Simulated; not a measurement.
Task: All-electron atom: neutral astatine in [Hg] 6p4 6d1 (not the ground configuration). All-electron calculation, scalar-relativistic Kohn-Sham, PBE, spin-polarised, spherical densities, finite nucleus; open shells are filled with parallel spins first (spin-orbit coupling, left out, can overturn this in heavy ions); Fermi nuclear charge, rms radius 5.5391 fm. Program: a radial shooting solver on a logarithmic mesh with Libxc functionals. Some entries of the table are withheld. Estimate them.

orbital  occ.  eigenvalue (hartree)  <r^2> (bohr^2)  <1/r> (bohr^-1)
1s up       1             -3522.847       0.0003253            107.2
1s down     1             -3522.846       0.0003253            107.2
2s up       1             -638.8536        0.004911            25.21
2s down     1             -638.8530        0.004911            25.21
2p up       3             -543.6084        0.004236            21.86
2p down     3             -543.6073        0.004236            21.86
3s up       1             -156.0006         0.03151            9.337
3s down     1             -155.9997         0.03151            9.337
3p up       3             -128.9632         0.03294            8.373
3p down     3             -128.9622         0.03294            8.373
3d up       5             -102.5845         0.02731            7.833
3d down     5             -102.5836         0.02731            7.833
4s up       1             -36.86348          0.1489            4.040
4s down     1             -36.86202          0.1489            4.040
4p up       3             -28.00447          0.1713            3.612
4p down     3             -28.00293          0.1713            3.612
4d up       5             -18.12122          0.1903            3.255
4d down     5             -18.11948          0.1903            3.255
4f up       7              -7.30941          0.2071            2.883
4f down     7              -7.30745          0.2071            2.883
5s up       1              -7.00934          0.6962            1.741
5s down     1              -7.00501          0.6961            1.741
5p up       3              -4.45503          0.9013            1.498
5p down     3              -4.45083          0.9002            1.499
5d up       5              -1.61857           1.449              (1)
5d down     5              -1.60945           1.433              (2)
6s up       1                   (3)           4.196              (4)
6s down     1                   (5)           4.133              (6)
6p up       3              -0.38913           7.109           0.5068
6p down     1              -0.33526           7.230           0.5067
6d up       1              -0.02544           60.20           0.1930

Result: 
(1) 5d up <1/r> (bohr^-1): 1.169
(2) 5d down <1/r> (bohr^-1): 1.174
(3) 6s up eigenvalue (hartree): -0.87287
(4) 6s up <1/r> (bohr^-1): 0.6669
(5) 6s down eigenvalue (hartree): -0.82787
(6) 6s down <1/r> (bohr^-1): 0.6748

The run behind this took 0.32 s (wall time) on one thread (processor not recorded).
